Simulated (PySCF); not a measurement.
Results of a calculation; reference values are marked as such.
## CH8NOSi2

CH8NOSi2 is a small molecule (built as: C site whose three back bonds go to OSiH3, NHSiH3, H), neutral, doublet. The structure, one conformer, was relaxed in the gas phase by PBE0-D3(BJ)/def2-SVP. No frequency run checks that it is a minimum.

SMILES: [SiH3]N[CH]O[SiH3]

```xyz
13

C     1.230   -0.350   -0.305
O     1.417    0.933   -0.710
Si    0.169    2.048   -0.900
N    -0.077   -0.832   -0.237
Si   -0.751   -1.663    1.148
H     1.952   -0.696    0.442
H    -0.581    2.273    0.371
H    -0.787    1.627   -1.969
H     0.854    3.300   -1.319
H    -0.538   -0.963   -1.135
H    -0.648   -0.788    2.353
H    -2.175   -1.955    0.812
H    -0.052   -2.951    1.456
```
(Å; atoms numbered from 1)

EPR values by unrestricted B3LYP, IGLO-III on C N O Si, pcH-1 on H.

**Question.** Predict g and the largest hyperfine couplings. Where does the spin sit?

**Answer.** g = 2.0022, 2.0031, 2.0035. The spin sits on C1 (88 %, bonded to 1 N + 1 O + 1 H) by Mulliken populations.
| atom | isotope | isotropic (MHz) | dipolar, principal values (MHz) |
| --- | --- | --- | --- |
| C1 | 13C | 216.6 | -72.6, -70.4, 143.0 |
| O2 | 17O | -55.8 | -39.0, 18.8, 20.2 |
| H10 | 1H | 72.8 | -7.8, -5.0, 12.8 |
| H6 | 1H | -33.1 | -32.5, -2.3, 34.8 |
| Si5 | 29Si | -25.9 | -5.2, 2.5, 2.7 |
| Si3 | 29Si | -16.3 | -6.4, 2.6, 3.9 |

**Question.** How do the isotropic couplings move with BHandHLYP?

**Answer.** C1 216.6 to 256.5 MHz, O2 -55.8 to -57.8 MHz, H10 72.8 to 71.2 MHz, H6 -33.1 to -45.7 MHz.

Run times: of two timed runs behind this (inputs of 13 atoms), the shorter took 52 s of wall time and the longer 56 s, on one thread of Arm Neoverse V1. The hosts were shared with other jobs.
